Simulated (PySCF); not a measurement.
**C5H12OP2: full NMR table**

* Formula: C5H12OP2
* SMILES: CP1(=O)CCPCC1
* Point group of the computed structure: Cs
* Carbon signals: 3
* Proton signals: 6

Structure with atom numbers: `[CH3:1][P:2]1(=[O:3])[CH2:4][CH2:5][PH:6][CH2:7][CH2:8]1`. Each H is labelled by its parent atom.

All values are calculated (PySCF): σ from GIAO-PBE0/pcSseg-1, GFN2-xTB structure. Single conformer, fast rotation and ring inversion assumed for equivalent nuclei, no relativistic terms, no solvent.

Shifts are taken against calculated references (same method and geometry level): TMS for ¹H, ¹³C; H3PO4 for ³¹P; H2O for ¹⁷O.

| carbon | δC, type | δH (multiplicity) | HMBC from (2–3 bonds) | span of the C tensor (ppm) |
| --- | --- | --- | --- | --- |
| C1 | 15.2, CH3 | 1.31 (m) | Ha(C4)/Hb(C8), Hb(C4)/Ha(C8) | 34 |
| C4/C8 | 34.4, CH2 | Ha(C4) 2.18 (m); Hb(C4) 1.96 (m) | H(P6), Ha(C4)/Hb(C8), Hb(C4)/Ha(C8), Hb(C5)/Ha(C7), Ha(C5)/Hb(C7), H(C1) | 24 |
| C5/C7 | 21.1, CH2 | Ha(C5) 1.75 (m); Hb(C5) 1.89 (m) | H(P6), Ha(C4)/Hb(C8), Hb(C4)/Ha(C8), Hb(C5)/Ha(C7), Ha(C5)/Hb(C7) | 13 |

Other nuclei:
| atoms | nucleus | environment | δ (ppm) | σ (ppm) |
| --- | --- | --- | --- | --- |
| H(P6) | ¹H | hydrogen on a phosphorus bonded to 2 C, in a 6-membered ring | 3.48 | 28.24 |
| P2 | ³¹P | phosphorus bonded to 3 C, O, in a 6-membered ring | 7.2 | 311.1 |
| P6 | ³¹P | phosphorus bonded to 2 C, H, in a 6-membered ring | -109.0 | 427.4 |
| O3 | ¹⁷O | P=O oxygen | 112.5 | 223.6 |

- δC 34.4, 21.1: sp3 CH2 bonded to P.
- δC 15.2: methyl carbon bonded to P.
- δH 3.48: hydrogen on a phosphorus bonded to 2 C, in a 6-membered ring.
- δH 2.18, 1.96, 1.89, 1.75: hydrogen on an sp3 CH2 bonded to P.
- δH 1.31: hydrogen on a methyl carbon bonded to P.

Splittings by ³¹P in the carbon and heteronuclear signals aren't shown, as no couplings were computed. Shifts are as computed. Against solution values, carbons near 30 ppm lie about +3 ppm off and those near 130 ppm about +5 ppm. Of 1211 compounds with measured shifts, 218 miss one by over three times the rms of a fit or turn the order of signals round; such compounds aren't used in these exercises. Experimental scales use liquid or dissolved standards, which lie at an offset from isolated H2O (liquid H2O: subtract about 36 ppm) and H3PO4. Multiplicities follow the n + 1 count of equivalent neighbours, as no J values were calculated; m marks all less simple cases, F and P coupling included.

Time and hardware: the PBE0/pcSseg-1 NMR shielding run behind this (20 atoms in its input) took 40 s of wall time on one thread of Intel Xeon Platinum 8488C, with a peak memory of 1 GiB. The host was shared with other jobs, which can slow a run.
